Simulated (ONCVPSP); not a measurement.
# Plane-wave convergence, ONCV potential for Ac

ONCVPSP 4.0.1 input, shortened (lines: element, Z, core and valence counts, functional; n l f; lmax; l rc ep ncon nbas qcut; lloc lpopt rc5 dvloc0; l nproj debl; icmod fcfact rcfact), Wu-Cohen, scalar-relativistic:

```
  Ac 89.00   13    4  -118130      upf
    1    0    2.00
    2    0    2.00
    2    1    6.00
    3    0    2.00
    3    1    6.00
    3    2   10.00
    4    0    2.00
    4    1    6.00
    4    2   10.00
    4    3   14.00
    5    0    2.00
    5    1    6.00
    5    2   10.00
    6    0    2.00
    6    1    6.00
    6    2    1.00
    7    0    1.00
    3
    0    2.30    0.00    5   10    4.00
    1    2.55    0.00    4    7    4.30
    2    2.85    0.00    4    7    3.50
    3    2.25    0.13    4    9    5.60
    4    5    1.95    3.00
    0    2    2.50
    1    2    1.90
    2    2    1.10
    3    3    2.10
    2    0.60    0.80
```

In the f channel the program set the typed energies aside and used -0.206, 1.894, 3.994 Ha.

For each optimised wave give the share of its norm inside rc, the residual kinetic energy above qcut (Ha) and the cutoffs (Ha) for errors of 10, 1, 0.1 and 0.01 mHa per electron.

| wave | norm inside rc | residual KE | 10 mHa | 1 mHa | 0.1 mHa | 0.01 mHa |
| --- | --- | --- | --- | --- | --- | --- |
| 6s | 0.910 | 1.4e-03 | 6.0 | 9.7 | 50.0 | 58.2 |
| 7s | 0.073 | 7.1e-04 | 5.1 | 7.7 | 16.1 | 48.6 |
| 6p | 0.828 | 9.7e-05 | 2.9 | 7.0 | 9.6 | 21.8 |
| p projector 2 | 0.132 | 6.1e-04 | 4.2 | 8.7 | 18.8 | 29.5 |
| 6d | 0.455 | 2.2e-05 | 2.7 | 3.7 | 4.9 | 12.1 |
| d projector 2 | 0.128 | 1.0e-04 | 3.4 | 4.4 | 6.2 | 15.0 |
| f projector 1 | 0.716 | 2.9e-03 | 14.0 | 29.5 | 67.0 | 86.3 |
| f projector 2 | 0.204 | 2.8e-02 | 18.4 | 73.4 | 86.5 | 106.5 |
| f projector 3 | 0.169 | 1.2e-01 | 20.9 | 43.6 | 98.3 | 119.6 |

The occupied waves need 9.7 Ha and 50 Ha for 1 and 0.1 mHa. The cutoffs count occupied waves only; projector 2 of the f channel, the hardest unoccupied one, needs 73 Ha at the loose tolerance.

The ONCVPSP run behind this needed 6.7 s (wall time) on one thread (processor not recorded).
